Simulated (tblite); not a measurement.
Species: C7H12.
Numbering: `[CH2:1]1[CH2:2][CH:3]1[CH2:4][CH:5]1[CH2:6][CH2:7]1` (hydrogens: H8, H9 on C1; H10, H11 on C2; H12 on C3; H13, H14 on C4; H15 on C5; H16, H17 on C6; H18, H19 on C7)

Computed with GFN2-xTB (tblite), gas phase: nudged elastic band of 9 images (0 to 8), spring 0.2 eV/Å², climbing image at the end, force threshold 0.05 eV/Å. The top image wasn't refined or checked by frequencies; at this threshold it can lie a kcal/mol or more above the true saddle point of the method.

The band describes a rotation about C4–C5 (chain CH2 carbon, three-membered-ring carbon), followed by the dihedral C3–C4–C5–C7, from the optimised start (85°) to a second optimised geometry at -155°.

**Question.** Give the energy profile along the converged band.

**Answer.** 
| image | dihedral (°) | E (kJ/mol) | C4–C5 (Å) | C3···C7 (Å) | largest true force (eV/Å) |
| --- | --- | --- | --- | --- | --- |
| 0 | 85 | 0.00 | 1.512 | 3.34 | 0.01 |
| 1 | 101 | 1.47 | 1.514 | 3.51 | 0.04 |
| 2 | 117 | 4.29 | 1.517 | 3.64 | 0.05 |
| 3 | 131 | 7.01 | 1.520 | 3.75 | 0.04 |
| 4 | 146 | 8.09 | 1.521 | 3.84 | 0.03 |
| 5 | 161 | 6.92 | 1.519 | 3.89 | 0.04 |
| 6 | 176 | 4.28 | 1.516 | 3.91 | 0.04 |
| 7 | -169 | 1.82 | 1.513 | 3.90 | 0.03 |
| 8 | -155 | 1.00 | 1.513 | 3.86 | 0.01 |

Barriers of this band. The top is image 4 at 146°: 8.09 kJ/mol forward and 7.09 kJ/mol back; the end lies 1.00 kJ/mol above the start. The central bond is 0.009 Å longer at the top than at the start.

**Question.** What rate follows at 250 K for crossing this barrier forward?

**Answer.** Taking the electronic barrier for the free energy of activation (no zero-point or entropy terms, transmission 1), rate = (kT/h)·exp(−ΔE/kT) ≈ 1 × 10^11 s⁻¹, whose inverse is 9 × 10^-12 s. An error of 1 kcal/mol in the barrier changes this by a factor of 7, and the method and the loose band can each miss by that much or more. The barrier is only 3.9 kT, where transition-state theory is rough.

**Question.** How would the two end points share their population at 250 K, from these energies alone?

**Answer.** exp(−ΔE/kT) with ΔE = 0.010 eV gives 0.63 for the higher one (end) against 1 for the lower, without vibrational, rotational or degeneracy terms. GFN2-xTB can put conformers this close in the wrong order.

What follows is the cost of the whole band run. The run took 1.7 s wall on one thread of an Intel Xeon 6975P-C, on a shared host, and the process peaked at 0.18 GiB of memory.
